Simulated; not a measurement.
Mt, configuration [Rn] 5f14 6d7 7s2 (a chosen configuration; the ground configuration is not known). Calculated with a radial shooting solver on a logarithmic mesh with Libxc functionals: Dirac Kohn-Sham, XLYP, spin-unpolarised, spherical densities, finite nucleus; open shells fill j = l - 1/2 first; Fermi nuclear charge, rms radius 6.02 fm (estimated from 0.836 A^(1/3) + 0.57 fm).

Normalised radial functions P(r) = r R(r) (large component), r in bohr:

```
   r/bohr * 6p3/2, o 7s1/2, + 6d3/2 (the largest magnitude, 0.998, reaches the edge; | marks zero, & curves that meet)
 0.001045                             &o
 0.001438                             &o
 0.001997                             & o
  0.00275                             & o
 0.003817                             +*o
 0.005299                             +&
 0.007298                             +o*
  0.01013                             &  *
  0.01406                            o|+  *
  0.01937                           o |+   *
  0.02688                           o | +   *
  0.03732                           o |  +*
  0.05139                             *o   +
  0.07135                       *     |  o +
  0.09825                      *      |  &
   0.1364                           &*|
   0.1893                      +  o   |        *
   0.2607                         +   o       *
    0.362                     *       |    +o
   0.5025              *              | o       +
    0.692                      o      | *+
   0.9606                 +    o      |                      *
    1.333        +                    |    o                     *
    1.836         +                   |               *o
    2.549                +            |     *           o
    3.511                      +      |*           o
    4.873                          +  *     o
    6.765                            +* o
    9.316                             &
    12.93                             &
```

6p3/2: eigenvalue -43.214 eV, 4 radial nodes at r = 0.0503, 0.140, 0.312, 0.675 bohr, <r> = 1.33 bohr, 90 % of the charge inside 1.91 bohr. 7s1/2: eigenvalue -7.900 eV, 6 radial nodes at r = 0.0109, 0.0472, 0.123, 0.265, 0.542, 1.19 bohr, <r> = 2.73 bohr, 90 % of the charge inside 4.03 bohr. 6d3/2: eigenvalue -6.931 eV, 3 radial nodes at r = 0.120, 0.308, 0.735 bohr, <r> = 1.90 bohr, 90 % of the charge inside 2.94 bohr.

The calculation behind this took 0.32 s of wall time on one thread (processor not recorded).
